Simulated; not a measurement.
Reactions of H6OSSi2 (`O[SiH2]S[SiH3]`).

Program: an electronic-structure code. Geometries: PBE0-D4/def2-TZVP. ΔE: electronic, gas phase. CBS: MP2 limit from def2 TZ/QZ plus the TZ coupled-cluster correction, frozen cores. This one scheme is used for every species, atoms too. No spin–orbit coupling; open shells (•) take unrestricted orbitals. Spin–orbit coupling would lower the free atoms: a little for O, S, Si. Elements past krypton have def2 core potentials. For Ge, Sn outer-core shells are correlated without core-valence functions, so the limit isn't a true one: a few kJ/mol of doubt a bond, and 10 to 20 or more in all where bonds break to atoms. Scalar relativity is left out up to krypton. One conformer a species, not always the lowest.

Question: Order these by ΔE at CCSD(T)/CBS, lowest first. (Estimate.)
A. `O[SiH2]S[SiH3]` → `O[SiH]` + `[SiH3]S`
B. `O[SiH2]S[SiH3]` + `[OH][GeH2][SH]` → `[OH][GeH2][SiH3]` + `O[SiH2]SS`
C. `O[SiH2]S[SiH3]` + `O[SiH]1[CH2][SnH2]1` → `O[SiH](O)S[SiH3]` + `[CH2]1[SiH2][SnH2]1`
D. `O[SiH2]S[SiH3]` + `C=CN[SiH2]Cl` → `C=CN([SiH3])[SiH2]Cl` + `O[SiH2]S`
E. `O[SiH2]S[SiH3]` + `NC=O` → `O=CN[SiH2]O` + `[SiH3]S`
F. `O[SiH2]S[SiH3]` + H• → `O[SiH2]S[SiH2]`• + H₂
G. `O[SiH2]S[SiH3]` → 6 H• + O• + S• + 2 Si•
H. `O[SiH2]S[SiH3]` + `C=C(F)S` → `C=C(F)[SiH3]` + `O[SiH2]SS`

Answer: F (-59.3 kJ/mol), C (-25.6 kJ/mol), E (-0.2 kJ/mol), D (+23.4 kJ/mol), H (+62.3 kJ/mol), B (+150.8 kJ/mol), A (+261.2 kJ/mol), G (+3248.4 kJ/mol).

Largest T1 diagnostic: 0.016, for `O[SiH]`.

Wall-clock times of runs on species here (2 to 14 atoms): PBE0-D4/def2-TZVP relaxation (18 runs), 0.15 s to 2.4 min each on 2 to 4 threads, plus one NVIDIA H100 GPU for one of the runs; PBE0-D4/def2-TZVP vibrational analysis (14 runs), 0.15 s to 2.9 min each on 2 to 4 threads. They ran on various AMD EPYC, Arm Neoverse and Intel Xeon processors (where recorded). Some hosts and some GPUs were shared with other jobs. The program was a development build.
